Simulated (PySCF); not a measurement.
Löwdin shares of the frontier orbitals

Species: C₇H₆.
Cartesian coordinates in Å at the GFN2-xTB level; atoms count from 1:
```xyz
13
C7H6 angstrom
C      3.0650    0.2725    0.0462
C      1.8700    0.2416   -0.0860
C      0.4791    0.1787   -0.2301
C     -0.3551    1.1368   -0.6953
C     -1.7070    0.6403   -0.6700
C     -1.7169   -0.6153   -0.1965
C     -0.3244   -1.0377    0.1328
H      4.1072    0.3115    0.1554
H     -0.0702    2.1168   -1.0340
H     -2.5591    1.2143   -0.9887
H     -2.5697   -1.2545   -0.0576
H     -0.2120   -1.2936    1.1888
H     -0.0114   -1.9110   -0.4438
```

Level of theory: TDDFT wB97X-D/def2-SVPD, vertical, gas phase, core orbitals frozen in the response in PySCF 2.14.0, density-fitted response routines.

Frontier orbitals with the atoms that hold most of them (Löwdin shares over 4%, at most four atoms; ? is withheld):

| orbital | ε (eV) | atoms |
| --- | --- | --- |
| LUMO+2 | 2.93 | C1 35%, H8 12%, C2 12%, C6 10% |
| LUMO+1 | 2.41 | C1 17%, C2 13%, C7 11%, C6 10% |
| LUMO | 0.43 | ? |
| HOMO | -7.93 | C6 19%, C3 18%, C1 16%, C4 15% |
| HOMO-1 | -9.79 | ? |
| HOMO-2 | -10.44 | C5 24%, C6 16%, C2 15%, C1 14% |
| HOMO-3 | -11.37 | C2 22%, C3 18%, C4 14%, C1 14% |

Which atoms hold the HOMO-1, and with what shares?

C1 (bonded to C and H) 41%; C2 (bonded to 2 C) 38%; C3 (bonded to 3 C) 6%; C7 (bonded to 2 C and 2 H) 4%.

Which atoms hold the LUMO, and with what shares?

C4 (bonded to 2 C and H) 18%; C6 (bonded to 2 C and H) 16%; C3 (bonded to 3 C) 16%; C5 (bonded to 2 C and H) 11%.

How does S1 compare with the orbital gap of 8.36 eV?

S1 is at 4.49 eV (f = 0.264), 3.87 eV below the gap, made of HOMO→LUMO (96%). Without the coupling terms of the response equations the lowest excitation would equal the gap.

Give energy, strength and leading configuration of S1, S2 and S4, and follow the Löwdin shares of the leading atoms from the occupied to the empty orbital.

- S1 (4.49 eV, f 0.264), HOMO→LUMO (96%): C6 19% → 16%, C3 18% → 16%, C4 15% → 18%
- S2 (5.38 eV, f 0.0000), HOMO-1→LUMO (91%): C1 41% → at most 12%, C2 38% → at most 12%, C4 at most 5% → 18%, C6 at most 5% → 16%
- S4 (6.35 eV, f 0.0095), HOMO→LUMO+1 (91%): C6 19% → 10%, C3 18% → at most 10%, C1 16% → 17%, C2 at most 15% → 13%

Löwdin shares depend on the basis, the more so with diffuse functions.

Time: 27 s wall. Hardware: an Arm Neoverse V2 with one thread, no GPU, shared host.
